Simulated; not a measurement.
Values are calculated unless marked as measured or tabulated.
Species: Re+. Configuration: [Xe] 4f14 5d5 6s1. Code: a radial shooting solver on a logarithmic mesh with Libxc functionals. Model: scalar-relativistic Kohn-Sham, LDA (Slater exchange, Perdew-Wang correlation), spin-unpolarised, spherical densities, point nucleus.

Unscreened Slater integrals over Kohn-Sham orbitals (cm^-1).

integral,value
"F0(6s,6s)",69502
"F0(6s,5d)",80464
"G2(6s,5d)",22990
"F0(6s,4f)",91208
"G3(6s,4f)",2609.8
"F0(6s,5p)",86365
"G1(6s,5p)",6590.1
"F0(5d,5d)",107780
"F2(5d,5d)",54676
"F4(5d,5d)",35665
"F0(5d,4f)",141770
"F2(5d,4f)",31002
"F4(5d,4f)",14262
"G1(5d,4f)",11229
"G3(5d,4f)",9916.1
"G5(5d,4f)",7760.2
"F0(5d,5p)",127240
"F2(5d,5p)",59916
"G1(5d,5p)",70047
"G3(5d,5p)",42967
"F0(4f,4f)",348210
"F2(4f,4f)",169190
"F4(4f,4f)",106920
"F6(4f,4f)",77141
"F0(4f,5p)",200990
"F2(4f,5p)",63598
"G2(4f,5p)",27146
"G4(4f,5p)",22120
"F0(5p,5p)",163700
"F2(5p,5p)",88003

Derived for the open shells (J is the average intra-shell exchange parameter used in DFT+U). 5d: Racah B = F2/49 - 5 F4/441 = 711.5 cm^-1, C = 35 F4/441 = 2831 cm^-1, C/B = 3.98, F4/F2 = 0.652, J = (F2 + F4)/14 = 6453 cm^-1.

Run time: the calculation behind this needed 0.18 s (wall time) on one thread (processor not recorded).
